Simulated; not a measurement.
Mo(CO)6 (MoC₆O₆) was relaxed with PBE-D4 (def2-SVP) in these states: neutral singlet, neutral triplet. The geometries follow in no particular order.

In the def2 sets Mo takes a core potential; there is no spin–orbit coupling.

A:

```xyz
13

Mo    0.032   -0.084   -0.078
C    -1.470   -0.096    1.505
O    -2.315   -0.439    2.222
C     1.530    0.414   -1.384
O     2.376    0.633   -2.155
C     0.534    1.974    0.530
O     1.074    3.002    0.527
C    -0.777   -1.954   -0.276
O    -1.176   -3.033   -0.464
C    -1.343    0.636   -1.416
O    -2.117    1.037   -2.178
C     1.430   -0.831    1.219
O     2.222   -1.257    1.948
```

B:

```xyz
13

Mo    0.000    0.001   -0.001
C     0.661    1.948   -0.041
O     1.033    3.044   -0.058
C    -0.664   -1.945    0.048
O    -1.039   -3.039    0.080
C    -0.981    0.288   -1.786
O    -1.531    0.444   -2.792
C     0.984   -0.296    1.781
O     1.539   -0.467    2.781
C    -1.682    0.599    1.022
O    -2.627    0.936    1.597
C     1.681   -0.591   -1.026
O     2.627   -0.922   -1.605
```

Question: Judge from the bond lengths which geometry belongs to which state (an estimate).

Answer: A is the neutral triplet (Mo1–C6 2.204 Å, Mo1–C2 2.182 Å, Mo1–C8 2.047 Å); B is the neutral singlet (Mo1–C6 2.057 Å, Mo1–C2 2.057 Å, Mo1–C8 2.057 Å).

Of two timed runs behind this (PBE-D4/def2-SVP relaxation; inputs of 13 atoms), the shorter needed 13 s of wall time and the longer 2.6 min, on 4 threads of Arm Neoverse V1. Launch command: `dft run in.yaml --threads 4 --pin off --events-out ev --progress --plain --max-ram 9574MiB`. The hosts were shared, and the program was a development build.
